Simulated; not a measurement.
Reactions of `[GeH3][GeH2][GeH2][GeH2][GeH3]`.

Computed with an electronic-structure code on PBE0-D4/def2-TZVP structures; ΔE is electronic, products minus reactants. CCSD(T)/CBS is the MP2 limit (def2-TZVPP, def2-QZVPP) plus CCSD(T) − MP2 in def2-TZVPP, frozen cores. This one scheme is used for every species. Functionals use def2-TZVPP. For Ge outer-core shells are correlated without core-valence functions, which leaves a few kJ/mol of doubt a bond. Scalar relativity is left out up to krypton. One conformer a species, not always the lowest.

```json
{"reaction": "`[GeH3][GeH2][GeH2][GeH2][GeH3]` + `OC(O)=S` → `OC(=S)[O][GeH3]` + `[GeH3][GeH2][GeH2][GeH3]`", "CCSD(T)/CBS(def2) (kJ/mol)": "?"}
{"reaction": "`[GeH3][GeH2][GeH2][GeH2][GeH3]` + `OC#C[SiH3]` → `[SiH3]C#C[O][GeH3]` + `[GeH3][GeH2][GeH2][GeH3]`", "CCSD(T)/CBS(def2) (kJ/mol)": "1"}
{"reaction": "`[GeH3][GeH2][GeH2][GeH2][GeH3]` + `[SiH3]N[SiH3]` → `[SiH3][N]([SiH3])[GeH3]` + `[GeH3][GeH2][GeH2][GeH3]`", "CCSD(T)/CBS(def2) (kJ/mol)": "27"}
{"reaction": "`[GeH3][GeH2][GeH2][GeH2][GeH3]` + `[SiH3][SiH2][SiH2][SiH3]` → `[SiH3][SiH2][SiH2][SiH2][GeH3]` + `[GeH3][GeH2][GeH2][GeH3]`", "CCSD(T)/CBS(def2) (kJ/mol)": "15"}
{"reaction": "`[GeH3][GeH2][GeH2][GeH2][GeH3]` + `CN[SiH2]F` → `C[N]([GeH3])[SiH2]F` + `[GeH3][GeH2][GeH2][GeH3]`", "CCSD(T)/CBS(def2) (kJ/mol)": "33"}
{"reaction": "`[GeH3][GeH2][GeH2][GeH2][GeH3]` + `CC(=O)O` → `CC(=O)[O][GeH3]` + `[GeH3][GeH2][GeH2][GeH3]`", "CCSD(T)/CBS(def2) (kJ/mol)": "9"}
{"reaction": "`[GeH3][GeH2][GeH2][GeH2][GeH3]` + `SS` → `S[S][GeH3]` + `[GeH3][GeH2][GeH2][GeH3]`", "CCSD(T)/CBS(def2) (kJ/mol)": "-4"}
{"reaction": "`[GeH3][GeH2][GeH2][GeH2][GeH3]` + `N=CBO` → `OB/C=[N]/[GeH3]` + `[GeH3][GeH2][GeH2][GeH3]`", "CCSD(T)/CBS(def2) (kJ/mol)": "57"}
{"reaction": "`[GeH3][GeH2][GeH2][GeH2][GeH3]` + `O[SiH2]F` → `F[SiH2][O][GeH3]` + `[GeH3][GeH2][GeH2][GeH3]`", "CCSD(T)/CBS(def2) (kJ/mol)": "?"}
{"reaction": "`[GeH3][GeH2][GeH2][GeH2][GeH3]` + `NBS` → `NB[S][GeH3]` + `[GeH3][GeH2][GeH2][GeH3]`", "CCSD(T)/CBS(def2) (kJ/mol)": "?"}
```

Fill in the missing values. (Estimate.)

Computed: `[GeH3][GeH2][GeH2][GeH2][GeH3]` + `OC(O)=S` → `OC(=S)[O][GeH3]` + `[GeH3][GeH2][GeH2][GeH3]`: +9.4 kJ/mol; `[GeH3][GeH2][GeH2][GeH2][GeH3]` + `O[SiH2]F` → `F[SiH2][O][GeH3]` + `[GeH3][GeH2][GeH2][GeH3]`: +5.4 kJ/mol; `[GeH3][GeH2][GeH2][GeH2][GeH3]` + `NBS` → `NB[S][GeH3]` + `[GeH3][GeH2][GeH2][GeH3]`: -2.8 kJ/mol.

Largest T1 diagnostic: 0.016, for `OC(O)=S`.

Wall-clock times of runs on species here (4 to 17 atoms): PBE0-D4/def2-TZVPP single point (22 runs), 0.65 to 12 s each on 2 to 6 threads, plus one NVIDIA H100 GPU for 4 of the runs; CCSD(T)/def2-QZVPP single point (2 runs), 17 to 21 s each on 2 threads, plus one NVIDIA H100 GPU for one of the runs; PBE0-D4/def2-TZVP relaxation (22 runs), 4.2 s to 2.6 min each on 2 to 6 threads, plus one NVIDIA H100 GPU for 4 of the runs; PBE0-D4/def2-TZVP vibrational analysis (17 runs), 11 s to 4 min each on 2 to 4 threads, plus one NVIDIA H100 GPU for 2 of the runs. They ran on various AMD EPYC, Arm Neoverse and Intel Xeon processors (where recorded). Some hosts and some GPUs were shared, so the times are rough. The program was a development build.
